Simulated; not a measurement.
The same substitution along the group O, S, Se.

Gas-phase electronic energies from the program, PBE0-D4/def2-TZVP geometries. CCSD(T)/CBS adds triple-zeta CCSD(T) − MP2 to the extrapolated MP2 energy (def2 sets, frozen cores). Functionals use def2-TZVPP. def2 core potentials past Kr. For I, Se outer-core shells are correlated without core-valence functions, which leaves a few kJ/mol of doubt a bond. Scalar relativity is left out up to krypton.

```json
{"reaction": "`Cc1ccco1` + HI → `CI` + `c1ccoc1`", "CCSD(T)/CBS(def2) (kJ/mol)": "21"}
{"reaction": "`Cc1cccs1` + HI → `CI` + `c1ccsc1`", "CCSD(T)/CBS(def2) (kJ/mol)": "?"}
{"reaction": "`Cc1ccc[se]1` + HI → `CI` + `c1cc[se]c1`", "CCSD(T)/CBS(def2) (kJ/mol)": "11"}
```

Problem. Fill in the missing values. (Estimate.)

Solution. The calculation gave: `Cc1cccs1` + HI → `CI` + `c1ccsc1`: +10.5 kJ/mol.

Largest T1 diagnostic: 0.013, for `c1ccoc1`.

Wall times of runs on species here: PBE0-D4/def2-TZVP vibrational analysis (8 runs), 3.6 s to 4.6 min each. They ran on 2 to 4 threads of various AMD EPYC and Arm Neoverse processors (where recorded), plus one NVIDIA H100 GPU for 2 of the runs. Some shared hosts and GPUs; development build.
